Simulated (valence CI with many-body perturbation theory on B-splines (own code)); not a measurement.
## Fm93+: electric-dipole lines

Calculated by relativistic CI+MBPT: five valence electrons over a frozen Dirac-Fock core [He], radial functions for each j: 9 s, 9 p, 8 d, 6 f, 3 g, 1 h, with the one-electron correlation potential Σ1 (screened to all orders), the two-electron term Σ2, the three-electron term Σ3, Breit, model QED; selected single and double excitations, second order for the rest (own B-spline code, finite nucleus).

The last digits are not significant, and no measured levels were compared; by estimate large intervals hold to a few tenths of a per cent, small ones and those within an open d or f shell to about a per cent. Among the levels kept, up to 1500 cm⁻¹ of a level comes from second order outside the variational space, and about a tenth of that is noise between levels of different J, which matters for small intervals.

Lines 151 to 200 of 277 in falling wavelength, among levels below 24836 eV, chosen from the strongest by gf and those to the six lowest levels. Wavelengths and rates use the calculated energies. Electric multipoles are in the length gauge, E1 and E2 with the static RPA response of the core. Weak lines are less certain than strong ones. Lines between different terms over intervals too small for the method are left out, as are lines whose strength nearly cancels. The highest levels of a list are the least certain.

Levels are named by their leading jj configuration (3d3/2^4 stands for four electrons in 3d with j = 3/2), which in mixed levels can hold well under half, so a name can repeat and another be missing. Letters in brackets count levels of one name in rising energy.

| λ vac (nm) | Upper | Lower | A (s⁻¹) | S (a.u.) with core polarisation | S without |
| --- | --- | --- | --- | --- | --- |
| 0.07895 | (2s 2p1/2^2 2p3/2 3s) J=5/2 | (2s 2p1/2^2 2p3/2^2) J=5/2 | 5.44e+14 | 7.93e-04 | 7.92e-04 |
| 0.07894 | (2s 2p1/2^2 2p3/2 3s) J=3/2 [b] | (2s 2p1/2^2 2p3/2^2) J=1/2 | 1.40e+11 | 1.36e-07 | 1.36e-07 |
| 0.07886 | (2s^2 2p1/2^2 3s) J=1/2 | (2s^2 2p1/2^2 2p3/2) J=3/2 | 1.15e+15 | 5.56e-04 | 5.55e-04 |
| 0.07875 | (2s^2 2p1/2 2p3/2 3s) J=3/2 [a] | (2s^2 2p1/2 2p3/2^2) J=5/2 | 9.64e+13 | 9.29e-05 | 9.29e-05 |
| 0.07871 | (2s 2p1/2^2 2p3/2 3s) J=3/2 [a] | (2s 2p1/2^2 2p3/2^2) J=5/2 | 8.66e+14 | 8.34e-04 | 8.33e-04 |
| 0.07867 | (2s^2 2p1/2 2p3/2 3s) J=5/2 | (2s^2 2p1/2 2p3/2^2) J=5/2 | 5.43e+14 | 7.82e-04 | 7.82e-04 |
| 0.07866 | (2s^2 2p1/2 2p3/2 3s) J=3/2 [a] | (2s^2 2p1/2 2p3/2^2) J=3/2 | 4.90e+14 | 4.71e-04 | 4.71e-04 |
| 0.07861 | (2s^2 2p1/2 2p3/2 3s) J=3/2 [b] | (2s^2 2p1/2 2p3/2^2) J=5/2 | 8.32e+14 | 7.98e-04 | 7.98e-04 |
| 0.07858 | (2s^2 2p1/2 2p3/2 3s) J=1/2 | (2s^2 2p1/2 2p3/2^2) J=3/2 | 9.63e+14 | 4.61e-04 | 4.61e-04 |
| 0.07858 | (2s^2 2p1/2 2p3/2 3s) J=5/2 | (2s^2 2p1/2 2p3/2^2) J=3/2 | 3.85e+13 | 5.53e-05 | 5.53e-05 |
| 0.07852 | (2s^2 2p1/2 2p3/2 3s) J=3/2 [b] | (2s^2 2p1/2 2p3/2^2) J=3/2 | 1.34e+14 | 1.28e-04 | 1.28e-04 |
| 0.07811 | (2s 2p1/2^2 2p3/2 3s) J=3/2 [b] | (2s 2p1/2^2 2p3/2^2) J=5/2 | 6.93e+13 | 6.52e-05 | 6.52e-05 |
| 0.07581 | (2s 2p1/2^2 2p3/2 3p1/2) J=3/2 [a] | (2s^2 2p1/2 2p3/2^2) J=1/2 | 1.31e+11 | 1.13e-07 | 1.13e-07 |
| 0.07540 | (2s 2p1/2^2 2p3/2 3p1/2) J=5/2 | (2s^2 2p1/2 2p3/2^2) J=5/2 | 3.02e+11 | 3.83e-07 | 3.83e-07 |
| 0.07538 | (2s 2p1/2^2 2p3/2 3p1/2) J=3/2 [a] | (2s^2 2p1/2 2p3/2^2) J=5/2 | 6.48e+10 | 5.48e-08 | 5.47e-08 |
| 0.07532 | (2s 2p1/2^2 2p3/2 3p1/2) J=5/2 | (2s^2 2p1/2 2p3/2^2) J=3/2 | 4.36e+10 | 5.52e-08 | 5.51e-08 |
| 0.07530 | (2s 2p1/2^2 2p3/2 3p1/2) J=3/2 [a] | (2s^2 2p1/2 2p3/2^2) J=3/2 | 1.61e+12 | 1.35e-06 | 1.35e-06 |
| 0.07519 | (2s 2p1/2^2 2p3/2 3p1/2) J=1/2 | (2s^2 2p1/2 2p3/2^2) J=1/2 | 1.26e+11 | 5.27e-08 | 5.27e-08 |
| 0.07519 | (2s 2p1/2^2 2p3/2 3p1/2) J=3/2 [b] | (2s^2 2p1/2 2p3/2^2) J=1/2 | 4.53e+11 | 3.80e-07 | 3.80e-07 |
| 0.07477 | (2s 2p1/2^2 2p3/2 3p1/2) J=3/2 [b] | (2s^2 2p1/2 2p3/2^2) J=5/2 | 6.91e+11 | 5.70e-07 | 5.70e-07 |
| 0.07470 | (2s 2p1/2^2 2p3/2 3p1/2) J=1/2 | (2s^2 2p1/2 2p3/2^2) J=3/2 | 4.17e+11 | 1.72e-07 | 1.71e-07 |
| 0.07469 | (2s 2p1/2^2 2p3/2 3p1/2) J=3/2 [b] | (2s^2 2p1/2 2p3/2^2) J=3/2 | 6.03e+11 | 4.96e-07 | 4.96e-07 |
| 0.07303 | (2s^2 2p1/2 2p3/2 3p3/2) J=1/2 [a] | (2s 2p1/2^2 2p3/2^2) J=1/2 | 5.78e+11 | 2.22e-07 | 2.22e-07 |
| 0.07302 | (2s^2 2p1/2 2p3/2 3p3/2) J=3/2 [a] | (2s 2p1/2^2 2p3/2^2) J=1/2 | 1.15e+11 | 8.85e-08 | 8.85e-08 |
| 0.07284 | (2s^2 2p1/2 2p3/2 3p3/2) J=3/2 [b] | (2s 2p1/2^2 2p3/2^2) J=1/2 | 6.39e+10 | 4.87e-08 | 4.87e-08 |
| 0.07264 | (2s^2 2p1/2 2p3/2 3p3/2) J=1/2 [b] | (2s 2p1/2^2 2p3/2^2) J=1/2 | 3.77e+11 | 1.43e-07 | 1.43e-07 |
| 0.07234 | (2s^2 2p1/2 2p3/2 3p3/2) J=5/2 [a] | (2s 2p1/2^2 2p3/2^2) J=5/2 | 4.45e+11 | 4.99e-07 | 4.99e-07 |
| 0.07230 | (2s^2 2p1/2 2p3/2 3p3/2) J=3/2 [a] | (2s 2p1/2^2 2p3/2^2) J=5/2 | 2.29e+11 | 1.71e-07 | 1.71e-07 |
| 0.07229 | (2s^2 2p1/2 2p3/2 3p3/2) J=7/2 | (2s 2p1/2^2 2p3/2^2) J=5/2 | 4.95e+10 | 7.39e-08 | 7.40e-08 |
| 0.07210 | (2s^2 2p1/2 2p3/2 3p3/2) J=5/2 [b] | (2s 2p1/2^2 2p3/2^2) J=5/2 | 1.76e+11 | 1.95e-07 | 1.95e-07 |
| 0.07057 | (2s^2 2p1/2^2 4f5/2) J=5/2 | (2s 2p1/2^2 2p3/2^2) J=5/2 | 8.99e+11 | 9.36e-07 | 9.36e-07 |
| 0.07026 | (2s 2p1/2^2 2p3/2 3d3/2) J=3/2 [a] | (2s 2p1/2^2 2p3/2^2) J=1/2 | 3.55e+14 | 2.43e-04 | 2.43e-04 |
| 0.07026 | (2s^2 2p1/2^2 4f7/2) J=7/2 | (2s 2p1/2^2 2p3/2^2) J=5/2 | 4.83e+12 | 6.62e-06 | 6.62e-06 |
| 0.07022 | (2s 2p1/2^2 2p3/2 3d3/2) J=1/2 [a] | (2s 2p1/2^2 2p3/2^2) J=1/2 | 2.10e+14 | 7.19e-05 | 7.19e-05 |
| 0.06984 | (2s^2 2p1/2 2p3/2 3d3/2) J=3/2 [a] | (2s^2 2p1/2 2p3/2^2) J=1/2 | 1.99e+14 | 1.34e-04 | 1.34e-04 |
| 0.06979 | (2s^2 2p1/2 2p3/2 3d3/2) J=1/2 [a] | (2s^2 2p1/2 2p3/2^2) J=1/2 | 3.26e+14 | 1.09e-04 | 1.09e-04 |
| 0.06975 | (2s 2p1/2^2 2p3/2 3d3/2) J=3/2 [b] | (2s 2p1/2^2 2p3/2^2) J=3/2 | 5.22e+14 | 3.50e-04 | 3.50e-04 |
| 0.06975 | (2s 2p1/2^2 2p3/2 3d3/2) J=3/2 [b] | (2s 2p1/2^2 2p3/2^2) J=1/2 | 1.41e+14 | 9.45e-05 | 9.45e-05 |
| 0.06973 | (2s 2p1/2^2 2p3/2 3d3/2) J=5/2 [b] | (2s 2p1/2^2 2p3/2^2) J=3/2 | 1.53e+14 | 1.54e-04 | 1.54e-04 |
| 0.06969 | (2s^2 2p1/2 2p3/2 3d3/2) J=3/2 [b] | (2s^2 2p1/2 2p3/2^2) J=1/2 | 3.49e+14 | 2.33e-04 | 2.33e-04 |
| 0.06968 | (2s 2p1/2^2 2p3/2 3d3/2) J=1/2 [b] | (2s 2p1/2^2 2p3/2^2) J=3/2 | 5.15e+14 | 1.72e-04 | 1.72e-04 |
| 0.06967 | (2s 2p1/2^2 2p3/2 3d3/2) J=1/2 [b] | (2s 2p1/2^2 2p3/2^2) J=1/2 | 4.02e+14 | 1.34e-04 | 1.34e-04 |
| 0.06964 | (2s 2p1/2^2 2p3/2 3d3/2) J=5/2 [a] | (2s 2p1/2^2 2p3/2^2) J=5/2 | 4.80e+14 | 4.80e-04 | 4.80e-04 |
| 0.06962 | (2s^2 2p1/2 2p3/2 3d3/2) J=1/2 [b] | (2s^2 2p1/2 2p3/2^2) J=1/2 | 2.12e+14 | 7.06e-05 | 7.06e-05 |
| 0.06960 | (2s 2p1/2^2 2p3/2 3d3/2) J=7/2 | (2s 2p1/2^2 2p3/2^2) J=5/2 | 2.14e+14 | 2.85e-04 | 2.85e-04 |
| 0.06960 | (2s 2p1/2^2 2p3/2 3d3/2) J=3/2 [a] | (2s 2p1/2^2 2p3/2^2) J=5/2 | 8.26e+14 | 5.50e-04 | 5.50e-04 |
| 0.06959 | (2s^2 2p1/2^2 3d3/2) J=3/2 | (2s^2 2p1/2^2 2p3/2) J=3/2 | 8.88e+14 | 5.91e-04 | 5.91e-04 |
| 0.06949 | (2s^2 2p1/2 2p3/2 3d3/2) J=5/2 [a] | (2s^2 2p1/2 2p3/2^2) J=5/2 | 5.34e+14 | 5.31e-04 | 5.31e-04 |
| 0.06948 | (2s^2 2p1/2 2p3/2 3d3/2) J=3/2 [a] | (2s^2 2p1/2 2p3/2^2) J=5/2 | 1.31e+14 | 8.66e-05 | 8.67e-05 |
| 0.06943 | (2s^2 2p1/2 2p3/2 3d3/2) J=7/2 | (2s^2 2p1/2 2p3/2^2) J=5/2 | 2.38e+14 | 3.14e-04 | 3.14e-04 |

Time and hardware: the calculation behind this took 2.7 min of wall time on one thread of Arm Neoverse V1. The host was shared, so the time is rough.
